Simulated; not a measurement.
Values are calculated unless marked as measured or tabulated.
Sc IV, configuration [Ar].

Code: a radial shooting solver on a logarithmic mesh with Libxc functionals. Model: non-relativistic Kohn-Sham, LB94 model potential, spin-unpolarised, spherical densities, point nucleus.

Energy parts (eV):
kinetic: 20722.368
electron-nucleus: -48403.991
Hartree: 8067.539
(The LB94 potential has no energy functional, so no total or exchange-correlation energy is given.)

Orbitals (lengths in bohr, moments of r in powers of bohr):
| orbital | occ. | eigenvalue (eV) | <r> |
|---|---|---|---|
| 1s | 2 | -4465.101 | 0.07338 |
| 2s | 2 | -524.5045 | 0.3449 |
| 2p | 6 | -442.9348 | 0.3068 |
| 3s | 2 | -93.4759 | 1.067 |
| 3p | 6 | -72.6808 | 1.135 |
| 3d | 0 | -41.2052 | 1.335 |
| 4s | 0 | -32.4824 | 2.603 |
| 4p | 0 | -26.9174 | 2.880 |
| 4f | 0 | -14.2263 | 4.041 |

The highest occupied level is 3p at -72.681 eV. The electron density at the nucleus is 6189 e/bohr^3.

The run behind this took 2.5 s of wall time on one thread (processor not recorded).
